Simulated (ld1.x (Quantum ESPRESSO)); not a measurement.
Cutoff test, Mg (Z = 12), RRKJ

```
Element                 : magnesium
Generator               : ld1.x (Quantum ESPRESSO) 7.5
Type                    : norm-conserving RRKJ (Kleinman–Bylander form)
Functional              : LDA (PZ)
Relativity              : non-relativistic
Frozen core             : [He] 2s2
Valence charge          : 8
Reference configuration : 2p6 3s2 3p0
Partial waves           : 3s (bound): rc 2.05 bohr; 2p (bound): rc 0.90 bohr; 3d channel at 0.15 Ry: rc 2.10 bohr
Local potential         : all-electron potential smoothed inside 1.35 bohr (lloc = -1)
Core correction         : none
```

The pseudo-atom Hamiltonian at the reference potential is diagonalised in spherical Bessel functions j_l(qr) that vanish at 20 bohr, with q² up to the cutoff. All-electron valence levels (Ry): 3s -0.3513, 2p -3.4365, 3p -0.1018.

How do the lowest levels (Ry) of each channel move with the cutoff, and are there ghosts?

```json
{"cutoff (Ry)": "8", "s #1": "-0.3494", "s #2": "0.0037", "p #1": "-0.4592", "p #2": "0.0083", "p #3": "0.0971", "d #1": "0.0549", "d #2": "0.1345", "f #1": "0.1094", "Σ f·Δε (mRy)": "17868.3"}
{"cutoff (Ry)": "21", "s #1": "-0.3513", "s #2": "0.0036", "p #1": "-0.9319", "p #2": "-0.0203", "p #3": "0.0734", "d #1": "0.0548", "d #2": "0.1342", "f #1": "0.1094", "Σ f·Δε (mRy)": "15027.9"}
{"cutoff (Ry)": "45", "s #1": "-0.3513", "s #2": "0.0036", "p #1": "-1.9276", "p #2": "-0.0609", "p #3": "0.0563", "d #1": "0.0548", "d #2": "0.1342", "f #1": "0.1094", "Σ f·Δε (mRy)": "9054.0"}
{"cutoff (Ry)": "90", "s #1": "-0.3513", "s #2": "0.0036", "p #1": "-3.1760", "p #2": "-0.0939", "p #3": "0.0479", "d #1": "0.0548", "d #2": "0.1342", "f #1": "0.1094", "Σ f·Δε (mRy)": "1563.4"}
{"cutoff (Ry)": "160", "s #1": "-0.3513", "s #2": "0.0036", "p #1": "-3.4355", "p #2": "-0.0992", "p #3": "0.0468", "d #1": "0.0548", "d #2": "0.1342", "f #1": "0.1094", "Σ f·Δε (mRy)": "6.3"}
{"cutoff (Ry)": "300", "s #1": "-0.3513", "s #2": "0.0036", "p #1": "-3.4365", "p #2": "-0.0993", "p #3": "0.0468", "d #1": "0.0548", "d #2": "0.1342", "f #1": "0.1094", "Σ f·Δε (mRy)": "0.1"}
{"cutoff (Ry)": "400", "s #1": "-0.3513", "s #2": "0.0036", "p #1": "-3.4366", "p #2": "-0.0993", "p #3": "0.0468", "d #1": "0.0548", "d #2": "0.1342", "f #1": "0.1094", "Σ f·Δε (mRy)": "0.0"}
```

Result: no extra level below or beside the all-electron valence levels (s, p, d, f tested); 10 mRy is reached at 160 Ry and 1 mRy at 230 Ry.

Cost: the run behind this took 1.4 s of wall time on one thread (processor not recorded).
